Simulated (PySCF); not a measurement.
Choosing a molecule for a target property.

Each SMILES stands for a single optimised conformer of the isolated species, non-relativistic unless stated; the electronic structure was computed with PySCF and density fitting.

Dipoles, sizes and rotational constants follow the conformer. The torsions of the flexible species, by atom-mapped SMILES:
- `[CH2:1]=[CH:2][CH2:3][Si@H:4]([C:5]#[N:6])[O:7][SiH3:8]`: C1–C2–C3–Si4 108°, C2–C3–Si4–C5 173°, C3–Si4–O7–Si8 59°
- `[CH2:1]=[CH:2]/[CH:3]=[CH:4]\[CH2:5][CH:6]([F:7])[F:8]`: C1–C2–C3–C4 -179°, C3–C4–C5–C6 -113°, C4–C5–C6–F7 -65°
- `[N:1]#[C:2][CH2:3][SiH2:4][CH2:5][SiH2:6][CH:7]=[O:8]`: C2–C3–Si4–C5 54°, C3–Si4–C5–Si6 -162°, Si4–C5–Si6–C7 -24°, C5–Si6–C7–O8 13°
- `[NH2:1][C:2](=[O:3])[CH2:4][O:5][C:6]([F:7])([F:8])[F:9]`: N1–C2–C4–O5 1°, C2–C4–O5–C6 -179°, C4–O5–C6–F7 60°, H–N1–C2–O3 180°, H–N1–C2–O3 0°

The conformers of `C#CP1CCOCC1` and `N#C[C@H]1CO[SiH2]C[SiH2]1` aren't listed.

**Question.** Wanted: lowest triplet excitation (Tamm–Dancoff) between 3 eV and 5 eV (TDA B3LYP/def2-SVPD) and static isotropic polarisability above 100 au (B3LYP/def2-SVPD), at GFN2-xTB geometries. Which candidate meets both?
A. `C#CP1CCOCC1`
B. `C=CC[Si@H](C#N)O[SiH3]`
C. `N#CC[SiH2]C[SiH2]C=O`
D. `NC(=O)COC(F)(F)F`
E. `C=C/C=C\CC(F)F`
F. `N#C[C@H]1CO[SiH2]C[SiH2]1`

**Answer.** B. Computed values:
```csv
species,lowest triplet excitation (Tamm–Dancoff),static isotropic polarisability
N#CC[SiH2]C[SiH2]C=O,2.70 eV,106.4 au
C=C/C=C\CC(F)F,3.20 eV,81.7 au
C=CC[Si@H](C#N)O[SiH3],4.35 eV,104.6 au
C#CP1CCOCC1,4.77 eV,98.1 au
NC(=O)COC(F)(F)F,5.42 eV,56.3 au
N#C[C@H]1CO[SiH2]C[SiH2]1,6.31 eV,101.6 au
```

**Question.** Wanted: lowest singlet excitation below 5.7 eV (TDDFT B3LYP/def2-SVPD) and HOMO energy above -7 eV (B3LYP/def2-SVPD), at GFN2-xTB geometries. Which candidate meets both?
A. `C#CP1CCOCC1`
B. `NC(=O)COC(F)(F)F`
C. `C=CC[Si@H](C#N)O[SiH3]`
D. `N#C[C@H]1CO[SiH2]C[SiH2]1`

**Answer.** A. Computed values:
```
                  species  lowest singlet excitation  HOMO energy
              C#CP1CCOCC1                    5.28 eV     -6.68 eV
   C=CC[Si@H](C#N)O[SiH3]                    5.61 eV     -7.42 eV
         NC(=O)COC(F)(F)F                    5.86 eV     -7.86 eV
N#C[C@H]1CO[SiH2]C[SiH2]1                    6.78 eV     -8.13 eV
```

**Question.** Wanted: HOMO–LUMO gap between 5.2 eV and 7 eV (B3LYP/def2-SVPD) and electronic spatial extent ⟨r²⟩ about the centre of nuclear charge below 1750 bohr² (B3LYP/def2-SVPD), at GFN2-xTB geometries. Which candidate meets both?
A. `NC(=O)COC(F)(F)F`
B. `C=CC[Si@H](C#N)O[SiH3]`
C. `C=C/C=C\CC(F)F`
D. `N#CC[SiH2]C[SiH2]C=O`

**Answer.** C. Computed values:
| species | HOMO–LUMO gap | electronic spatial extent ⟨r²⟩ about the centre of nuclear charge |
| --- | --- | --- |
| N#CC[SiH2]C[SiH2]C=O | 4.99 eV | 1729 bohr² |
| C=C/C=C\CC(F)F | 5.44 eV | 1431 bohr² |
| C=CC[Si@H](C#N)O[SiH3] | 6.30 eV | 1773 bohr² |
| NC(=O)COC(F)(F)F | 7.66 eV | 1367 bohr² |

Timing: 6 timed runs behind this (TDDFT B3LYP/def2-SVPD; inputs of 13 to 17 atoms) took 55 s to 2.8 min of wall time each (median 90 s), on one thread of Arm Neoverse V1 or Intel Xeon at 2.5 GHz (where recorded). Some hosts were shared with other jobs, which can slow a run.
